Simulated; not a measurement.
C I, 6 electrons, occupied as 1s1 2s2 2p2 3d1 (not the ground configuration).

Calculated with a radial shooting solver on a logarithmic mesh with Libxc functionals: non-relativistic Kohn-Sham, Wu-Cohen GGA, spin-polarised, spherical densities, point nucleus; open shells are filled with parallel spins first.

Energy parts (eV):
| part | energy |
|---|---|
| total | -733.203 |
| kinetic | 730.719 |
| electron-nucleus | -1689.133 |
| Hartree | 330.860 |
| exchange-correlation | -105.650 |

Orbitals (lengths in bohr, moments of r in powers of bohr):
| orbital | occ. | eigenvalue (eV) | <r^4> | <r> | <1/r> |
|---|---|---|---|---|---|
| 1s up | 1 | -341.7781 | 0.01989 | 0.2555 | 5.919 |
| 1s down | 0 | -304.1020 | 0.02336 | 0.2638 | 5.773 |
| 2s up | 1 | -28.1826 | 7.503 | 1.302 | 1.117 |
| 2s down | 1 | -23.2896 | 9.999 | 1.389 | 1.048 |
| 2p up | 2 | -19.8012 | 7.990 | 1.231 | 1.071 |
| 2p down | 0 | -14.4066 | 13.87 | 1.398 | 0.9477 |
| 3d up | 1 | -0.7789 | 18110 | 9.722 | 0.1201 |

The highest occupied level is 3d up at -0.779 eV. The configuration is held as typed, so some empty levels lie below it. The spin density at the nucleus is 68.05 e/bohr^3 (1s 67.49, 2s 0.56), a Fermi contact field of 3.57e+03 T. The electron density at the nucleus is 76.28 e/bohr^3. Spin moment in Bohr magnetons: 4.

Run time: the run behind this took 0.07 s of wall time on one thread (processor not recorded).
